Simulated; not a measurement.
Values are calculated unless marked as measured or tabulated.
Species: Se3+. Configuration: [Ar] 3d10 4s2 4p0.5 4d0.5 (fractional occupations, a model configuration).

Level of theory: scalar-relativistic Kohn-Sham, r2SCAN, spin-polarised, spherical densities, finite nucleus; open shells are filled with parallel spins first; meta-GGA in the generalised Kohn-Sham scheme; Fermi nuclear charge, rms radius 4.14 fm (a radial shooting solver on a logarithmic mesh with Libxc functionals).

Energy parts (eV):
total: -66062.146
kinetic: 67416.521
electron-nucleus: -158093.534
Hartree: 26983.922
exchange-correlation: -2369.055

Orbitals (lengths in bohr, moments of r in powers of bohr):
orbital  occ.  eigenvalue (eV)   <1/r>     <r^2>      <r>
1s up       1        -12577.92   34.56  0.002618  0.04409
1s down     1        -12577.87   34.56  0.002618  0.04409
2s up       1        -1659.282   7.649   0.04518   0.1957
2s down     1        -1659.236   7.649   0.04518   0.1957
2p up       3        -1462.067   7.475   0.03585   0.1711
2p down     3        -1461.998   7.475   0.03585   0.1711
3s up       1        -257.7084   2.494    0.3772   0.5726
3s down     1        -257.6353   2.493    0.3773   0.5727
3p up       3        -195.2224   2.338    0.4055   0.5882
3p down     3        -195.1351   2.338    0.4053   0.5882
3d up       5         -92.4603   2.038    0.4869   0.6256
3d down     5         -92.3160   2.040    0.4842   0.6243
4s up       1         -51.3848  0.8036     3.047    1.642
4s down     1         -50.2095  0.8120     3.000    1.629
4p up     0.5         -38.0207  0.6951     3.987    1.874
4p down     0         -36.3873  0.7129     3.791    1.830
4d up     0.5         -20.1821  0.4906     7.966    2.634
4d down     0         -16.3795  0.5589     6.229    2.332

The highest occupied level is 4d up at -20.182 eV. The configuration is held as typed, so some empty levels lie below it. Summed over all electrons, <r^2> = 20.38 bohr^2, which gives a Langevin (diamagnetic) susceptibility term of -16.1 x 10^-6 cm^3/mol.

Cost: the calculation behind this took 0.18 s of wall time on one thread (processor not recorded).
